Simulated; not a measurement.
Values are calculated unless marked as measured or tabulated.
Species: Cr. Configuration: [Ar] 3d5 4s1 (the NIST ground configuration). Code: a radial shooting solver on a logarithmic mesh with Libxc functionals. Model: Dirac Kohn-Sham, PBEsol, spin-unpolarised, spherical densities, point nucleus; open shells are shared between the two j in proportion to 2j + 1; speed of light set to 205.554 atomic units (1.5 times the physical value, a model run).

Unscreened Slater integrals over Kohn-Sham orbitals (eV). Large and small components are both included. Empty in this configuration: 4p1/2.

\begin{tabular}{lr}
integral & value \\ \hline
F0(3d5/2,3d5/2) & 17.465 \\
F2(3d5/2,3d5/2) & 7.5608 \\
F4(3d5/2,3d5/2) & 4.6160 \\
F0(3d5/2,3d3/2) & 17.492 \\
F2(3d5/2,3d3/2) & 7.5740 \\
G2(3d5/2,3d3/2) & 7.5723 \\
G4(3d5/2,3d3/2) & 4.6233 \\
F0(3d5/2,4s1/2) & 8.9576 \\
G2(3d5/2,4s1/2) & 1.4951 \\
F0(3d5/2,3p3/2) & 20.689 \\
F2(3d5/2,3p3/2) & 9.2700 \\
G1(3d5/2,3p3/2) & 11.472 \\
G3(3d5/2,3p3/2) & 6.8331 \\
F0(3d5/2,4p1/2) & 6.3365 \\
G3(3d5/2,4p1/2) & 0.53785 \\
F0(3d3/2,3d3/2) & 17.518 \\
F2(3d3/2,3d3/2) & 7.5872 \\
F0(3d3/2,4s1/2) & 8.9620 \\
G2(3d3/2,4s1/2) & 1.4880 \\
F0(3d3/2,3p3/2) & 20.725 \\
F2(3d3/2,3p3/2) & 9.2919 \\
G1(3d3/2,3p3/2) & 11.499 \\
G3(3d3/2,3p3/2) & 6.8501 \\
F0(3d3/2,4p1/2) & 6.3383 \\
G1(3d3/2,4p1/2) & 0.77916 \\
F0(4s1/2,4s1/2) & 7.1652 \\
F0(4s1/2,3p3/2) & 9.3864 \\
G1(4s1/2,3p3/2) & 0.46800 \\
F0(4s1/2,4p1/2) & 5.6296 \\
G1(4s1/2,4p1/2) & 3.2550 \\
F0(3p3/2,3p3/2) & 25.396 \\
F2(3p3/2,3p3/2) & 12.668 \\
F0(3p3/2,4p1/2) & 6.4963 \\
G2(3p3/2,4p1/2) & 0.17594 \\
F0(4p1/2,4p1/2) & 4.7796 \\
\end{tabular}

The calculation behind this took 0.18 s on one thread of Arm Neoverse N1. The host was shared, so the time is rough.
